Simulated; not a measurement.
All-electron atom: the manganese ion Mn3+ in [Ne] 3s1 3p6 3d4 4d1 (not the ground configuration). Calculated with a radial shooting solver on a logarithmic mesh with Libxc functionals: Dirac Kohn-Sham, PBE, spin-unpolarised, spherical densities, point nucleus; open shells are shared between the two j in proportion to 2j + 1.

Unscreened Slater integrals over Kohn-Sham orbitals (hartree). Large and small components are both included. Empty in this configuration: 4s1/2.

integral            value
F0(4d5/2,4d5/2)   0.27314
F2(4d5/2,4d5/2)   0.14354
F4(4d5/2,4d5/2)  0.096756
F0(4d5/2,4d3/2)   0.27330
F2(4d5/2,4d3/2)   0.14362
G2(4d5/2,4d3/2)   0.14361
G4(4d5/2,4d3/2)  0.096801
F0(4d5/2,3d5/2)   0.36174
F2(4d5/2,3d5/2)  0.072764
F4(4d5/2,3d5/2)  0.032924
G0(4d5/2,3d5/2)  0.028427
G2(4d5/2,3d5/2)  0.030122
G4(4d5/2,3d5/2)  0.022196
F0(4d5/2,3d3/2)   0.36186
F2(4d5/2,3d3/2)  0.072639
G2(4d5/2,3d3/2)  0.030102
G4(4d5/2,3d3/2)  0.022169
F0(4d5/2,4s1/2)   0.31587
G2(4d5/2,4s1/2)   0.11759
F0(4d3/2,4d3/2)   0.27346
F2(4d3/2,4d3/2)   0.14371
F0(4d3/2,3d5/2)   0.36209
F2(4d3/2,3d5/2)  0.072858
G2(4d3/2,3d5/2)  0.030063
G4(4d3/2,3d5/2)  0.022165
F0(4d3/2,3d3/2)   0.36221
F2(4d3/2,3d3/2)  0.072732
G0(4d3/2,3d3/2)  0.028427
G2(4d3/2,3d3/2)  0.030097
F0(4d3/2,4s1/2)   0.31616
G2(4d3/2,4s1/2)   0.11806
F0(3d5/2,3d5/2)   0.94356
F2(3d5/2,3d5/2)   0.45008
F4(3d5/2,3d5/2)   0.28283
F0(3d5/2,3d3/2)   0.94484
F2(3d5/2,3d3/2)   0.45061
G2(3d5/2,3d3/2)   0.45026
G4(3d5/2,3d3/2)   0.28294
F0(3d5/2,4s1/2)   0.50330
G2(3d5/2,4s1/2)  0.058394
F0(3d3/2,3d3/2)   0.94613
F2(3d3/2,3d3/2)   0.45114
F0(3d3/2,4s1/2)   0.50350
G2(3d3/2,4s1/2)  0.058115
F0(4s1/2,4s1/2)   0.40347

Time and hardware: the calculation behind this took 0.12 s of wall time on one thread of Arm Neoverse V2. The host was shared with other jobs, which can slow a run.
